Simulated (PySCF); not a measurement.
Constitutional and geometric isomers with formula C2H7BO. Gas-phase values, no solvent. One relaxed conformer stands for each flexible species; it need not be the lowest. Strings in code marks are SMILES.

Quantity: electronic energy of isomers of C2H7BO relative to `CB(C)O` (C–B–O–H torsion 2°), in kJ/mol.

Case: `CCBO` (C–C–B–O torsion 0°, C–B–O–H torsion 0°). Geometry of `CCBO` (neutral, multiplicity 1, Å):

```xyz
11

C     -1.1346    -0.5060    -0.1070
C     -0.2430     0.7171     0.0661
B      1.3045     0.4594     0.1100
O      1.8519    -0.7742     0.0021
H     -2.1945    -0.2437    -0.1280
H     -1.0027    -1.2211     0.7117
H     -0.9213    -1.0320    -1.0434
H     -0.5102     1.2621     0.9818
H     -0.4306     1.4468    -0.7333
H      2.0873     1.3598     0.2438
H      1.1931    -1.4683    -0.1037
```

### Question
What is the computed electronic energy of isomers of C2H7BO relative to `CB(C)O` (C–B–O–H torsion 2°) (PBE0-D4/def2-TZVP (PySCF))?

### Answer
57.9 kJ/mol.
